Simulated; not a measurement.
CH$_{3}$BFNOS, SMILES `OC1(S)NB1F` at its PBE0-D4/def2-TZVP geometry, where that method's forces vanish. Total charge 0; spin multiplicity 1.

| atom | x (Å) | y (Å) | z (Å) |
| --- | --- | --- | --- |
| O1 | 1.6039 | 0.3451 | -0.4498 |
| C2 | 0.2510 | 0.0928 | -0.2131 |
| S3 | -0.6350 | 0.1749 | -1.7983 |
| N4 | 0.0410 | -1.0506 | 0.6470 |
| B5 | -0.3845 | 0.1117 | 1.1944 |
| F6 | -0.9486 | 0.6474 | 2.2496 |
| H7 | 1.6738 | 1.2057 | -0.8747 |
| H8 | -1.8319 | 0.5066 | -1.2912 |
| H9 | 0.2302 | -2.0335 | 0.5362 |

(1) For each bond, give half the difference of the two atoms' forces along it (eV/Å; positive pushes the atoms apart) under PBE-D4, r2SCAN-D4, B3LYP-D4, ωB97M-V in def2-TZVPP. (Estimate.)

## Answers

(1) Computed: 
```csv
bond,length (Å),PBE-D4,r2SCAN-D4,B3LYP-D4,ωB97M-V
O1–C2,1.396,0.32,0.25,0.26,0.25
O1–H7,0.962,0.38,0.01,-0.06,-0.11
C2–S3,1.818,0.10,0.12,0.14,-0.07
C2–N4,1.446,0.29,0.21,0.14,0.20
C2–B5,1.544,-0.05,-0.10,-0.12,-0.08
S3–H8,1.342,0.25,0.01,-0.03,-0.09
N4–B5,1.353,0.26,0.18,0.02,0.05
N4–H9,1.007,0.00,-0.12,-0.10,-0.18
B5–F6,1.311,0.30,0.06,0.16,0.21
```

B3LYP here is the variant with VWN-RPA as its local correlation; programs differ in this.

Wall-clock times of runs on this molecule (9 atoms): PBE-D4/def2-TZVPP single point, 3.2 s; r2SCAN-D4/def2-TZVPP single point, 3.9 s; wB97M-V/def2-TZVPP single point, 10 s; PBE0-D4/def2-TZVP vibrational analysis, 3 min. They ran on 4 threads of virtual AMD Turin. The hosts were shared with other jobs. The program was a development build.
